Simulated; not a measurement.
**Redistribution: C3H7Br + C4H11N → C3H9N + C4H9Br**

Species: C3H7Br (1-bromopropane) `CCCBr`, singlet; C4H11N (tert-butylamine) `CC(C)(C)N`, singlet; C3H9N (propylamine) `CCCN`, singlet; C4H9Br (2-bromo-2-methylpropane) `CC(C)(C)Br`, singlet. The partners trade Br for NH2; both sit on C, so the bond types are kept.

Shapes, held fixed at every level: PBE0-D4/def2-TZVP. Flexible molecules stand in one conformer, not always the lowest. Programs: an electronic-structure code. Electronic energies: no zero-point or thermal term.

```json
{"level": "HF/def2-TZVPP", "kind": "Hartree–Fock", "ΔE (kJ/mol)": "+4.5", "less CCSD(T)/def2-TZVPP": "+1.3"}
{"level": "PBE-D4/def2-TZVPP", "kind": "GGA", "ΔE (kJ/mol)": "+1.0", "less CCSD(T)/def2-TZVPP": "-2.2"}
{"level": "wB97M-V/def2-TZVPP", "kind": "range-separated hybrid", "ΔE (kJ/mol)": "+3.6", "less CCSD(T)/def2-TZVPP": "+0.4"}
{"level": "wB97X-V/def2-TZVPP", "kind": "range-separated hybrid", "ΔE (kJ/mol)": "+3.8", "less CCSD(T)/def2-TZVPP": "+0.6"}
{"level": "B2PLYP/def2-TZVPP", "kind": "double hybrid", "ΔE (kJ/mol)": "+2.4", "less CCSD(T)/def2-TZVPP": "-0.8"}
{"level": "MP2/def2-TZVPP", "kind": "perturbation theory", "ΔE (kJ/mol)": "+1.7", "less CCSD(T)/def2-TZVPP": "-1.5"}
{"level": "CCSD(T)/def2-TZVPP", "kind": "coupled cluster or CI", "ΔE (kJ/mol)": "+3.2", "less CCSD(T)/def2-TZVPP": "0.0"}
```

The highest level, CCSD(T)/def2-TZVPP, gives ΔE = +3.2 kJ/mol; the levels span +1.0 to +4.5. That is about zero within the method's error. The column of differences is taken from that level and isn't an error. No measured value is set beside it here. Relativity is left out for Br. Outer-core shells of Br are correlated in most correlated rows, in sets that cover them unevenly.

Run times: 24 timed runs behind this (inputs of 11 to 16 atoms) took 2.2 s to 10 min of wall time each (median 10 s), on 1 to 4 threads of various AMD EPYC, Arm Neoverse and Intel Xeon processors (where recorded), plus one NVIDIA H100 GPU for 6 of the runs. Some hosts and some GPUs were shared, and the program was a development build.
